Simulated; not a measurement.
Reactions of CH4SSi, SMILES `C[Si]S`.

Calculated with an electronic-structure code (gas phase, PBE0-D4/def2-TZVP geometries, no zero-point term in ΔE). CCSD(T)/CBS is the MP2 limit (def2-TZVPP, def2-QZVPP) plus CCSD(T) − MP2 in def2-TZVPP, frozen cores. This one scheme is used for every species. Functionals use def2-TZVPP. Elements past krypton have def2 core potentials. For Br, Sb outer-core shells are correlated without core-valence functions, which leaves a few kJ/mol of doubt a bond. Scalar relativity is left out up to krypton. One conformer a species, not always the lowest.

```csv
reaction,HF/CBS(def2) (kJ/mol),CCSD/CBS(def2) (kJ/mol),B2PLYP (kJ/mol),CCSD(T)/CBS(def2) (kJ/mol)
`C[Si]S` + CH₃SH → `C[Si]SC` + H₂S,3,-4,-4,-6
`C[Si]S` + HCl → `C[Si]Cl` + H₂S,-31,-20,-20,-17
`C[Si]S` + H–F → `F[Si]S` + CH₄,-182,-162,-173,-160
`C[Si]S` + HBr → `C[Si]Br` + H₂S,-30,-22,-20,-20
`C[Si]S` + `[SH][SbH2]` → `C[S][SbH2]` + `[SiH]S`,54,56,55,56
`C[Si]S` + H₂O → `O[Si]S` + CH₄,-140,-125,-136,-124
`C[Si]S` + `[SiH3]N[SiH3]` → `[SiH3]N([SiH3])[Si]S` + CH₄,-79,-93,-93,-98
`C[Si]S` + NH₃ → `C[Si]N` + H₂S,-6,2,1,4
`C[Si]S` + H₂ → `[SiH]S` + CH₄,-51,-31,-34,-27
`C[Si]S` + CH₃SH → `CS[Si]S` + CH₄,-98,-106,-112,-111
```

Largest T1 diagnostic: 0.016, for `[SiH]S`.

Wall times of runs on species here (2 to 12 atoms): PBE0-D4/def2-TZVPP single point (22 runs), 0.05 to 8.5 s each; PBE0-D4/def2-TZVP vibrational analysis (20 runs), 0.15 s to 7.4 min each. They ran on 2 to 4 threads of various AMD EPYC, Arm Neoverse and Intel Xeon processors (where recorded). Some hosts were shared, so the times are rough. The program was a development build.
